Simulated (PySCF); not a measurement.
BiAt at UHF-CCSD

Computed with UHF-CCSD; Bi cc-pVDZ-PP with ECP60, At cc-pVDZ-PP with ECP60; scalar-relativistic core potentials (PySCF 2.14).

```
state                          : ³Σ⁻ (triplet), unpaired electrons π ↑↑
bond length                    : 5.538 bohr
harmonic wavenumber            : 140 cm⁻¹
force constant                 : 1.20 mdyn/Å
rotational constant Be         : 0.01874 cm⁻¹
anharmonicity ωexe             : 0.236 cm⁻¹
vibration–rotation constant αe : 3.95e-05 cm⁻¹
well depth De to Bi + At       : 140 kJ/mol
dissociation energy D0         : 140 kJ/mol
```

Correlated steps freeze 8 core orbitals. Correlated levels converge slowly with the basis: in double zeta they bind strong bonds too weakly, by up to about 1 eV, and carry superposition errors of some tenths. Spin–orbit coupling is left out, which matters for elements this heavy, above all for dissociation energies. The state was picked by a PBE0 search and need not be the measured ground state.
